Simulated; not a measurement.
The promethium ion Pm9+, configuration [Kr] 4d10 4f1 5s2 5p3 (not the ground configuration). All-electron calculation, scalar-relativistic Kohn-Sham, LDA (Slater exchange, Perdew-Wang correlation), spin-polarised, spherical densities, finite nucleus; open shells are filled with parallel spins first (spin-orbit coupling, left out, can overturn this in heavy ions); Fermi nuclear charge, rms radius 4.962 fm. Program: a radial shooting solver on a logarithmic mesh with Libxc functionals.

Normalised radial functions P(r) = r R(r), r in bohr:

```
   r/bohr * 4p down, o 4d down (the largest magnitude, 1.48, reaches the edge; | marks zero, & curves that meet)
  0.00186                             &
 0.002131                             &
 0.002442                             &
 0.002797                             &
 0.003205                             &
 0.003672                             &
 0.004207                             &
 0.004819                             o*
 0.005521                             o*
 0.006326                             o*
  0.00719                             o*
 0.008237                             o*
 0.009437                             o *
  0.01081                             o *
  0.01239                             o  *
  0.01419                             o  *
  0.01626                             o   *
  0.01863                             o    *
  0.02134                             |o    *
  0.02445                             |o     *
  0.02801                             |o      *
  0.03209                             |o       *
  0.03677                             | o       *
  0.04212                             |  o      *
  0.04826                             |  o       *
  0.05529                             |    o    *
  0.06335                             |     o   *
  0.07258                             |      o*
  0.08315                             |    *   o
  0.09526                             | *        o
   0.1091                           * |           o
    0.125                      *      |             o
   0.1433                  *          |             o
   0.1641               *             |             o
    0.188             *               |            o
   0.2154              *              |         o
   0.2468                  *          |     o
   0.2828                        *    o
    0.324                       o     |  *
   0.3712                o            |           *
   0.4252           o                 |                  *
   0.4872      o                      |                        *
   0.5537    o                        |                          *
   0.6344    o                        |                         *
   0.7268      o                      |                      *
   0.8327          o                  |                 *
    0.954              o              |           *
    1.093                   o         |       *
    1.252                      o      |   *
    1.435                         o   | *
    1.644                           o |*
    1.883                            o*
    2.157                             &
    2.472                             &
    2.832                             &
    3.244                             &
    3.717                             &
    4.258                             &
```

4p down: eigenvalue -392.38 eV, 2 radial nodes at r = 0.101, 0.308 bohr, <r> = 0.616 bohr, 90 % of the charge inside 0.893 bohr. 4d down: eigenvalue -276.61 eV, 1 radial node at r = 0.285 bohr, <r> = 0.662 bohr, 90 % of the charge inside 0.985 bohr.

The run behind this took 0.25 s of wall time on one thread (processor not recorded).
